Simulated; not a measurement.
Reactions of C3H8O2Si (`C[SiH2]OC(C)=O`).

Isolated molecules relaxed with PBE0-D4/def2-TZVP; ΔE leaves out vibrations. CCSD(T)/CBS is the MP2 limit (def2-TZVPP, def2-QZVPP) plus CCSD(T) − MP2 in def2-TZVPP, frozen cores. This one scheme is used for every species. Functionals use def2-TZVPP. No spin–orbit coupling; open shells (•) take unrestricted orbitals. Elements past krypton have def2 core potentials. For As, Ge, Sn outer-core shells are correlated without core-valence functions, which leaves a few kJ/mol of doubt a bond. Scalar relativity is left out up to krypton. One conformer a species, not always the lowest.

| reaction | ωB97X-V (kJ/mol) |
| --- | --- |
| `C[SiH2]OC(C)=O` → `C[SiH2]C` + `O=C=O` | 72 |
| `C[SiH2]OC(C)=O` + H–F → `CC(=O)O[SiH2]F` + CH₄ | -148 |
| `C[SiH2]OC(C)=O` + `OBCl` → `CC(=O)OBCl` + `C[SiH2]O` | 38 |
| `C[SiH2]OC(C)=O` + `[SiH3]C[SiH2]Cl` → `C[SiH2]C[SiH2]Cl` + `CC(=O)O[SiH3]` | 5 |
| `C[SiH2]OC(C)=O` + `[Cl][SnH]([Cl])[Cl]` → `[CH3][Sn]([Cl])([Cl])[Cl]` + `CC(=O)O[SiH3]` | 3 |
| `C[SiH2]OC(C)=O` → `[CH3]`• + `CC(=O)O[SiH2]`• | 411 |
| `C[SiH2]OC(C)=O` + `[SiH3][AsH2]` → `C[AsH][SiH3]` + `CC(=O)O[SiH3]` | 41 |
| `C[SiH2]OC(C)=O` → `CC(=O)O[SiH3]` + `[CH2]` (triplet) | 494 |
| `C[SiH2]OC(C)=O` + `[NH2][GeH3]` → `C[SiH2][NH][GeH3]` + `CC(=O)O` | 28 |
| `C[SiH2]OC(C)=O` + `BNC` → `BN(C)[SiH2]C` + `CC(=O)O` | 48 |

Question: Give the CCSD(T)/CBS values in the same order. (Best estimate.)

Answer: Computed: 70, -144, 37, 5, -4, 409, 40, 484, 27, 47 kJ/mol.

Largest T1 diagnostic: 0.018, for `O=C=O`.

Wall times of runs on species here (2 to 15 atoms): PBE0-D4/def2-TZVPP single point (24 runs), 0.15 to 5.5 s each on 2 to 4 threads, plus one NVIDIA H100 GPU for 2 of the runs; PBE0-D4/def2-TZVP vibrational analysis (22 runs), 1.2 s to 4.9 min each on 2 to 4 threads. They ran on various AMD EPYC, Arm Neoverse and Intel Xeon processors (where recorded). Some hosts and some GPUs were shared, so the times are rough. The program was a development build.
